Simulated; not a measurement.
Reactions of C₄H₁₄N₂Sn, SMILES `C[N](C)[SnH2][N](C)C`.

Isolated molecules relaxed with PBE0-D4/def2-TZVP; ΔE leaves out vibrations. CBS: MP2 limit from def2 TZ/QZ plus the TZ coupled-cluster correction, frozen cores. This one scheme is used for every species, atoms too. Functionals use def2-TZVPP. B3LYP here is the variant with VWN-RPA as its local correlation; programs differ in this. No spin–orbit coupling; open shells (•) take unrestricted orbitals. Spin–orbit coupling would lower the free atoms: a little for C; strongly for Sn. def2 core potentials past Kr. For Sn outer-core shells are correlated without core-valence functions, so the limit isn't a true one: a few kJ/mol of doubt a bond, and 10 to 20 or more in all where bonds break to atoms. One conformer a species, not always the lowest.

| reaction | B2PLYP (kJ/mol) | B3LYP-D4 (kJ/mol) | CCSD/CBS(def2) (kJ/mol) | CCSD(T)/CBS(def2) (kJ/mol) |
| --- | --- | --- | --- | --- |
| `C[N](C)[SnH2][N](C)C` → `C[N](C)[Sn][N](C)C` + H₂ | -41 | -47 | -17 | -23 |
| `C[N](C)[SnH2][N](C)C` → 4 C• + 14 H• + 2 N• + Sn• | 7322 | 7428 | 7321 | 7426 |
| `C[N](C)[SnH2][N](C)C` + `CN(C)[Si]O` → `C[N](C)[SnH]([N](C)C)[N](C)C` + `O[SiH]` | 123 | 121 | 112 | 110 |
| `C[N](C)[SnH2][N](C)C` + H₂O → `C[N](C)[SnH2][OH]` + `CNC` | -39 | -32 | -28 | -25 |

Largest T1 diagnostic: 0.017, for `C[N](C)[Sn][N](C)C`.

Wall times of runs on species here: CCSD(T)/def2-TZVPP single point (9 runs), 0.1 to 78 s each. They ran on 2 to 11 threads of various AMD EPYC, Arm Neoverse and Intel Xeon processors (where recorded), plus one NVIDIA H100 GPU for 4 of the runs. Some shared hosts and GPUs; development build.
